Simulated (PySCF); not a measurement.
Cost against size for one kind of job: PBE0-D3(BJ)/def2-SVP geometry optimisation, gas phase in PySCF; work: geometry optimisation from a GFN2-xTB start. Hardware: Arm Neoverse V2, one thread, shared host. Other jobs ran on the host; a repeat could differ by tens of per cent or more.

```json
{"species (SMILES)": "PBP", "atoms": "8", "electrons": "40", "basis functions": "75", "SCF cycles": "31", "gradient evaluations": "5", "wall time": "8.3 s"}
{"species (SMILES)": "c1nncs1", "atoms": "7", "electrons": "44", "basis functions": "84", "SCF cycles": "33", "gradient evaluations": "5", "wall time": "9.0 s"}
{"species (SMILES)": "CN[SiH2]F", "atoms": "10", "electrons": "42", "basis functions": "90", "SCF cycles": "30", "gradient evaluations": "5", "wall time": "11 s"}
{"species (SMILES)": "C[O][Tc](=[O])(=[O])=[O]", "atoms": "9", "electrons": "84", "basis functions": "116", "SCF cycles": "287", "gradient evaluations": "35", "wall time": "3.4 min"}
{"species (SMILES)": "[SiH3]/C=C/[SiH2]P", "atoms": "14", "electrons": "64", "basis functions": "127", "SCF cycles": "58", "gradient evaluations": "9", "wall time": "?"}
{"species (SMILES)": "C[As+](C)(C)C", "atoms": "17", "electrons": "68", "basis functions": "148", "SCF cycles": "24", "gradient evaluations": "4", "wall time": "?"}
{"species (SMILES)": "C=C[SiH2]C[SiH2]Br", "atoms": "15", "electrons": "90", "basis functions": "155", "SCF cycles": "34", "gradient evaluations": "5", "wall time": "54 s"}
```

Q: Estimate the withheld figures.

A: `[SiH3]/C=C/[SiH2]P`: 37 s; `C[As+](C)(C)C`: 37 s.

Q: With all rows, how does the wall time grow with the number of basis functions N?

A: A straight line through log(time) against log(N) has slope 2.9 between N = 75 and 155, and the rows scatter about it by a factor of about 2.5 (standard error of the fit). This is a fit to these rows, whose iteration counts differ, not the method's formal scaling.

Q: Which species took longest, and how many times the shortest run?

A: `C[O][Tc](=[O])(=[O])=[O]`, at 3.4 min: about 25 times the shortest (8.3 s).
